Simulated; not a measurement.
Start from `C/C=C/C(=O)OC` and change one atom or group to get `C=C(C)C(=O)OC`.

PBE0-D4/def2-TZVP geometries, multiplicity 1. Each molecule was computed in one conformer, which needn't be the lowest.

```
                                          property  `C/C=C/C(=O)OC`
               LUMO energy (B3LYP/def2-TZVPP) / eV            -1.28
    size of the dipole moment (PBE/def2-TZVPP) / D             1.71
             HOMO energy (ωB97M-V/def2-TZVPP) / eV            -9.98
size of the dipole moment (ωB97M-V/def2-TZVPP) / D             1.74
               HOMO–LUMO gap (PBE/def2-TZVPP) / eV             4.21
                 HOMO energy (PBE/def2-TZVPP) / eV            -6.23
```

Task: Give the same properties after the change, and the shifts. (Estimate.)

Result: the program gave:
```tsv
property	`C=C(C)C(=O)OC`	shift
LUMO energy (B3LYP/def2-TZVPP) / eV	-1.37	-0.09
size of the dipole moment (PBE/def2-TZVPP) / D	1.94	0.23
HOMO energy (ωB97M-V/def2-TZVPP) / eV	-9.97	0.01
size of the dipole moment (ωB97M-V/def2-TZVPP) / D	1.91	0.17
HOMO–LUMO gap (PBE/def2-TZVPP) / eV	4.20	-0.01
HOMO energy (PBE/def2-TZVPP) / eV	-6.31	-0.08
```

Dipoles are sizes alone; their direction can turn.

B3LYP here is the variant with VWN-RPA as its local correlation; programs differ in this.

Positive LUMOs are unbound, so they and the gaps depend on the basis.

Wall times of runs on species here (15 atoms): PBE0-D4/def2-TZVPP single point (2 runs), 4.8 to 5.5 s each; wB97M-V/def2-TZVPP single point (2 runs), 6 to 8 s each; PBE0-D4/def2-TZVP relaxation (2 runs), 26 s each; PBE0-D4/def2-TZVP vibrational analysis, 4.3 min. They ran on one NVIDIA H100 GPU, with 2 threads of AMD EPYC 7R13. The hosts and some GPUs were shared, so the times are rough. The program was a development build.
